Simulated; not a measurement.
Species: Mn2+. Configuration: [Ar] 3d4 4d1 (not the ground configuration). Method: Dirac Kohn-Sham, PW91, spin-unpolarised, spherical densities, finite nucleus; open shells fill j = l - 1/2 first; Fermi nuclear charge, rms radius 3.7057 fm; computed with a radial shooting solver on a logarithmic mesh with Libxc functionals.

Normalised radial functions P(r) = r R(r) (large component), r in bohr:

```
   r/bohr * 2p3/2, o 4d3/2 (the largest magnitude, 1.94, reaches the edge; | marks zero, & curves that meet)
 0.003037                             &
 0.004018                             &
 0.005316                             &
 0.007034                             &
 0.009307                             o*
  0.01231                             o*
  0.01629                             o*
  0.02156                             o *
  0.02852                             o   *
  0.03774                             o     *
  0.04994                             o        *
  0.06607                             o            *
  0.08742                             o                 *
   0.1157                             o                     *
    0.153                             |o                        *
   0.2025                             |o                         *
   0.2679                             | o                     *
   0.3545                             | o               *
   0.4691                             |  o      *
   0.6206                             |  o *
   0.8146                             |* o
    1.078                             * o
    1.426                             &
    1.887                          o  *
    2.497                       o     *
    3.304                      o      *
    4.371                      o      *
    5.783                        o    *
    7.652                           o *
    10.12                            o*
     13.4                             &
```

2p3/2: eigenvalue -656.22 eV, 0 radial nodes, <r> = 0.248 bohr, 90 % of the charge inside 0.406 bohr. 4d3/2: eigenvalue -9.879 eV, 1 radial node at r = 1.40 bohr, <r> = 4.13 bohr, 90 % of the charge inside 6.08 bohr.

Cost: the run behind this needed 0.13 s on one thread (processor not recorded).
